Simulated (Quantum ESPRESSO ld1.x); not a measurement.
The numbers below are computed, except where a source is named.
Pa II, 90 electrons, occupied as [Rn] 5f2 7s2. Code: ld1.x of Quantum ESPRESSO 7.5. Model: scalar-relativistic Kohn-Sham, LDA (Slater exchange, Perdew-Zunger correlation), spin-polarised, spherical densities, point nucleus; open shells are filled with parallel spins first.

Normalised radial functions P(r) = r R(r), r in bohr:

r	6s down	5f up	5f down
0.001952	0.0942	0.0000	0.0000
0.002688	0.1094	0.0000	0.0000
0.003702	0.1220	0.0000	0.0000
0.005058	0.1279	0.0000	0.0000
0.006965	0.1214	0.0000	0.0000
0.009515	0.0956	0.0001	0.0001
0.0131	0.0423	0.0003	0.0003
0.0179	-0.0360	0.0008	0.0008
0.02465	-0.1276	0.0025	0.0024
0.03395	-0.1890	0.0071	0.0070
0.04638	-0.1604	0.0187	0.0186
0.06387	-0.0048	0.0467	0.0463
0.08726	0.2003	0.1026	0.1018
0.1202	0.2573	0.2001	0.1984
0.1655	-0.0005	0.3237	0.3210
0.2261	-0.3365	0.4043	0.4009
0.3113	-0.2514	0.3378	0.3348
0.4253	0.2846	0.0657	0.0647
0.5858	0.5366	-0.3540	-0.3517
0.8067	-0.0348	-0.7173	-0.7112
1.102	-0.7943	-0.8505	-0.8420
1.518	-0.9586	-0.7505	-0.7449
2.073	-0.5797	-0.5299	-0.5323
2.855	-0.1896	-0.3002	-0.3096
3.901	-0.0334	-0.1385	-0.1494
5.372	-0.0024	-0.0463	-0.0534
7.397	-0.0001	-0.0097	-0.0123
10.11	0.0000	-0.0011	-0.0016

6s down: eigenvalue -52.679 eV, 5 radial nodes at r = 0.0157, 0.0643, 0.165, 0.365, 0.796 bohr, <r> = 1.51 bohr, 90 % of the charge inside 2.14 bohr. 5f up: eigenvalue -10.095 eV, 1 radial node at r = 0.449 bohr, <r> = 1.54 bohr, 90 % of the charge inside 2.52 bohr. 5f down (empty): eigenvalue -9.184 eV, 1 radial node at r = 0.449 bohr, <r> = 1.57 bohr, 90 % of the charge inside 2.59 bohr.

Run time: the run behind this took 1.2 s on one thread (processor not recorded).
